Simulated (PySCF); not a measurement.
Species: C2H10BOP.
Numbering: `[CH3:1][CH2:2][O:3][BH2-:4][PH3+:5]` (hydrogens: H6, H7, H8 on C1; H9, H10 on C2; H11, H12 on B4; H13, H14, H15 on P5)

All values: B3LYP/def2-SVPD (PySCF, non-relativistic), on one gas-phase PBE0-D3(BJ)/def2-SVP geometry that isn't relaxed in the solvent. The solvent is an IEF-PCM continuum (Bondi radii, 1.10 Å for H, scaled by 1.2). Only the electrostatic response of the medium enters.

Gas phase at B3LYP/def2-SVPD: HOMO -6.35 eV, LUMO -0.18 eV, dipole 3.42 D.

**Question.** What does the continuum do to the energy, the frontier levels and the dipole at B3LYP/def2-SVPD in acetone and methanol?

**Answer.** 
```json
{"solvent": "acetone", "ε": "20.49", "E(solvent) − E(gas) (kcal/mol)": "-7.17", "polarisation term (kcal/mol)": "-8.73", "distortion of the solute (kcal/mol)": "1.56", "HOMO (eV)": "-6.60", "LUMO (eV)": "0.25", "dipole (D)": "4.48"}
{"solvent": "methanol", "ε": "32.61", "E(solvent) − E(gas) (kcal/mol)": "-7.39", "polarisation term (kcal/mol)": "-9.05", "distortion of the solute (kcal/mol)": "1.66", "HOMO (eV)": "-6.61", "LUMO (eV)": "0.25", "dipole (D)": "4.51"}
```

Polarisation term: ½ Σ q·V over the induced surface charges. Distortion: the rise of the solute's own energy as its density leaves the gas-phase optimum. The atom shares or the degeneracy of the LUMO differ from the gas phase in acetone and methanol, so that column needn't follow one orbital. From acetone to methanol the lowering changes by a factor 1.03, Onsager's factor (ε − 1)/(2ε + 1) by 1.03 and ε itself by 1.6.

**Question.** Which radius a makes the point-dipole formula ΔE = −[(ε − 1)/(2ε + 1)]·μ²/a³ give the value in methanol, with the gas-phase dipole?

**Answer.** μ = 1.347 au and |ΔE| = 0.01178 Eh give a = 2.22 Å; the farthest nucleus lies 3.81 Å from the centroid of the nuclei, so such a sphere wouldn't even hold the nuclei. The formula assumes a rigid point dipole at the centre of a sphere.

**Question.** How does the static polarisability (B3LYP/def2-SVPD, frozen core, with the continuum's full static response) change?

**Answer.** 
| medium | isotropic (au) | principal values (au) | ⟨r²⟩ of the electrons (bohr²) |
| --- | --- | --- | --- |
| gas | 78.5 | 67.0, 72.5, 96.1 | 933.2 |
| acetone | 103.1 | 93.9, 97.3, 118.2 | 930.5 |
| methanol | 104.1 | 95.2, 98.3, 119.0 | 930.4 |

The isotropic value in methanol is 1.33 times the gas-phase one; no cavity-field correction is applied. ⟨r²⟩ is taken about the centre of nuclear charge.

Shape of the structure used: `[CH3:1][CH2:2][O:3][BH2-:4][PH3+:5]`: C1–C2–O3–B4 178°, C2–O3–B4–P5 -176°.

Run times: 3 timed runs behind this (TDDFT B3LYP/def2-SVPD; inputs of 15 atoms) took 22 to 27 s of wall time each, on one thread of Intel Xeon Platinum 8259CL. The hosts were shared with other jobs, which can slow a run.
